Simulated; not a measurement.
Md XIV, configuration [Hg] 5f6 6p2. Calculated with a radial shooting solver on a logarithmic mesh with Libxc functionals: scalar-relativistic Kohn-Sham, LDA (Slater exchange, VWN5 correlation), spin-polarised, spherical densities, finite nucleus; open shells are filled with parallel spins first (spin-orbit coupling, left out, can overturn this in heavy ions); Fermi nuclear charge, rms radius 5.89 fm (estimated from 0.836 A^(1/3) + 0.57 fm).

Radial electron density D(r) = 4 pi r^2 rho(r):

```
   r/bohr * D(r) (the largest magnitude, 204, reaches the edge; | marks zero)
0.0004969 |   *
0.0005739 |    *
0.0006627 |     *
0.0007593 |      *
0.0008769 |       *
 0.001013 |         *
  0.00117 |           *
  0.00134 |             *
 0.001547 |               *
 0.001787 |                 *
 0.002064 |                    *
 0.002365 |                       *
 0.002731 |                          *
 0.003154 |                             *
 0.003642 |                                *
 0.004173 |                                   *
 0.004819 |                                     *
 0.005566 |                                       *
 0.006428 |                                        *
 0.007364 |                                        *
 0.008505 |                                       *
 0.009822 |                                      *
  0.01134 |                                    *
   0.0131 |                                   *
  0.01501 |                                  *
  0.01733 |                                   *
  0.02002 |                                      *
  0.02312 |                                          *
  0.02649 |                                               *
  0.03059 |                                                    *
  0.03533 |                                                      *
   0.0408 |                                                     *
  0.04674 |                                                  *
  0.05398 |                                              *
  0.06234 |                                           *
    0.072 |                                            *
  0.08249 |                                                *
  0.09526 |                                                    *
     0.11 |                                                     *
   0.1271 |                                                *
   0.1456 |                                        *
   0.1681 |                                   *
   0.1942 |                                  *
   0.2242 |                                      *
    0.259 |                                       *
   0.2967 |                                   *
   0.3426 |                           *
   0.3957 |                  *
    0.457 |              *
   0.5236 |             *
   0.6046 |             *
   0.6983 |           *
   0.8064 |        *
   0.9239 |      *
    1.067 |   *
    1.232 |  *
    1.423 |*
     1.63 |*
    1.883 *
    2.175 *
    2.511 *
    2.877 *
    3.323 *
```

D(r) has 4 maxima, at r = 0.00702, 0.0368, 0.104, 0.251 bohr, and minima at 0.0148, 0.0649, 0.181 bohr, inside which lie 1.80, 10.67, 30.15 electrons.

The run behind this took 0.34 s (wall time) on one thread (processor not recorded).
